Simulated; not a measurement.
Species: Au4+. Configuration: [Xe] 4f14 5d6.75 6s0.25 (fractional occupations, a model configuration).

Calculated with a radial shooting solver on a logarithmic mesh with Libxc functionals: scalar-relativistic Kohn-Sham, exchange-only PBE, spin-polarised, spherical densities, point nucleus; open shells are filled with parallel spins first (spin-orbit coupling, left out, can overturn this in heavy ions).

Energy parts (hartree):
| part | energy |
|---|---|
| total | -19003.1013 |
| kinetic | 21273.6287 |
| electron-nucleus | -47154.0005 |
| Hartree | 7233.1109 |
| exchange | -355.8405 |

Orbitals (lengths in bohr, moments of r in powers of bohr):
| orbital | occ. | eigenvalue (hartree) | <r^4> | <r^2> |
|---|---|---|---|---|
| 1s up | 1 | -2970.930 | 4.241e-07 | 0.0003929 |
| 1s down | 1 | -2970.930 | 4.241e-07 | 0.0003929 |
| 2s up | 1 | -525.7913 | 0.00006218 | 0.005992 |
| 2s down | 1 | -525.7806 | 0.00006218 | 0.005992 |
| 2p up | 3 | -454.7396 | 0.00005051 | 0.005047 |
| 2p down | 3 | -454.7309 | 0.00005051 | 0.005047 |
| 3s up | 1 | -125.5720 | 0.002249 | 0.03865 |
| 3s down | 1 | -125.5679 | 0.002249 | 0.03864 |
| 3p up | 3 | -104.9695 | 0.002474 | 0.03974 |
| 3p down | 3 | -104.9649 | 0.002474 | 0.03974 |
| 3d up | 5 | -82.98828 | 0.001901 | 0.03292 |
| 3d down | 5 | -82.98049 | 0.001901 | 0.03292 |
| 4s up | 1 | -28.76401 | 0.05044 | 0.1869 |
| 4s down | 1 | -28.75334 | 0.05043 | 0.1869 |
| 4p up | 3 | -22.00945 | 0.06754 | 0.2136 |
| 4p down | 3 | -21.99939 | 0.06747 | 0.2136 |
| 4d up | 5 | -13.90895 | 0.09361 | 0.2428 |
| 4d down | 5 | -13.89708 | 0.09326 | 0.2426 |
| 4f up | 7 | -4.91567 | 0.1857 | 0.3012 |
| 4f down | 7 | -4.89831 | 0.1812 | 0.2986 |
| 5s up | 1 | -5.92092 | 1.307 | 0.9525 |
| 5s down | 1 | -5.84177 | 1.284 | 0.9437 |
| 5p up | 3 | -4.11331 | 2.332 | 1.254 |
| 5p down | 3 | -4.01561 | 2.299 | 1.243 |
| 5d up | 5 | -2.04987 | 7.712 | 2.187 |
| 5d down | 1.75 | -1.93848 | 8.054 | 2.218 |
| 6s up | 0.25 | -1.66084 | 37.93 | 5.178 |
| 6s down | 0 | -1.58526 | 40.67 | 5.358 |

The highest occupied level is 6s up at -45.194 eV. Summed over all electrons, <r^2> = 34.47 bohr^2, which gives a Langevin (diamagnetic) susceptibility term of -27.3 x 10^-6 cm^3/mol. Spin moment in Bohr magnetons: 3.5.

The run behind this needed 0.4 s of wall time on one thread (processor not recorded).
